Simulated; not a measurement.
Ds XXXIV, 77 electrons, occupied as [Kr] 4d10 4f14 5s2 5p(1/2: 2, 3/2: 3) 5d10 (not the ground configuration). Calculated with a radial shooting solver on a logarithmic mesh with Libxc functionals: Dirac Kohn-Sham, PBE, spin-unpolarised, spherical densities, finite nucleus; Fermi nuclear charge, rms radius 6.05 fm (estimated from 0.836 A^(1/3) + 0.57 fm).

X-ray form factor f0, the Fourier transform of the density (f0(0) = 77):

sin(theta)/lambda (1/angstrom),f0 (electrons)
0.05,76.851
0.1,76.406
0.15,75.676
0.2,74.675
0.25,73.426
0.3,71.953
0.4,68.454
0.5,64.436
0.6,60.156
0.8,51.699
1,44.328
1.25,37.154
1.5,31.796
2,23.975

The run behind this took 0.12 s of wall time on one thread (processor not recorded).
